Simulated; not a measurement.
Isolated molecules relaxed with PBE0-D4/def2-TZVP; ΔE leaves out vibrations. CCSD(T)/CBS adds triple-zeta CCSD(T) − MP2 to the extrapolated MP2 energy (def2 sets, frozen cores). Functionals use def2-TZVPP. B3LYP here is the variant with VWN-RPA as its local correlation; programs differ in this. For Ga outer-core shells are correlated without core-valence functions, which leaves a few kJ/mol of doubt a bond. Scalar relativity is left out up to krypton. Each species was taken in one conformer, which may not be the lowest.

`C[CH](C)[Ga]([CH](C)C)[CH](C)C` + `NB(F)Cl` → `CC(C)NB(F)Cl` + `C[CH](C)[GaH][CH](C)C`  (substitution at a C–Ga bond)

```
        level  ΔE (eV)
      PBE0-D4     0.25
          PBE     0.21
        B3LYP     0.17
HF/def2-TZVPP     0.05
```

**Question.** What does CCSD(T)/CBS give? (Estimate.)

**Answer.** Computed: +0.30 eV. The listed levels differ from it by -0.05, -0.09, -0.13, -0.25 eV.

Largest T1 diagnostic among the species: 0.011.

In def2-TZVPP, CCSD(T) changes the Hartree–Fock value by +0.26 eV (the triples alone add +0.03 eV) and MP2 changes it by +0.32 eV. The D4 term adds +0.09 eV with B3LYP and +0.06 eV with PBE0; it sums over pairs of atoms, weighted by their polarisabilities, and B3LYP, whose exchange is more repulsive, gets the larger term.

CCSD(T)/CBS has its own doubt, a few kJ/mol and more with outer-core shells, so smaller differences from it don't rank the levels.

Wall times of runs on species here (6 to 31 atoms): PBE0-D4/def2-TZVPP single point (4 runs), 2.3 to 9.5 s each on 2 to 11 threads, plus one NVIDIA H100 GPU for 3 of the runs; PBE0-D4/def2-TZVP vibrational analysis, 89 s on 2 threads. The processor was AMD EPYC 7R13 (where recorded). Some hosts and some GPUs were shared with other jobs. The program was a development build.
